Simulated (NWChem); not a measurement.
```csv
,SMILES,formula,geometry optimised at
A,O=C=[N][Ga]([F])[F],CF2GaNO,PBE0/def2-SVP
B,[Si](N)F,"SiNH2F, singlet",PBE0/def2-SVP
C,O[Si@]1([SiH3])OC[SiH2]1,CH8O2Si3,B3LYP/6-31G* (spherical d)
D,OB(O)[SeH],BH3SeO2,PBE0/def2-SVP
```

Question: Rank by dipole moment, lowest first, as NWChem gives it at PBE/3-21G. Flexible species stand in one conformer each, which need not be the lowest.

Answer: A (0.31 D), D (1.73 D), C (2.17 D), B (2.83 D)
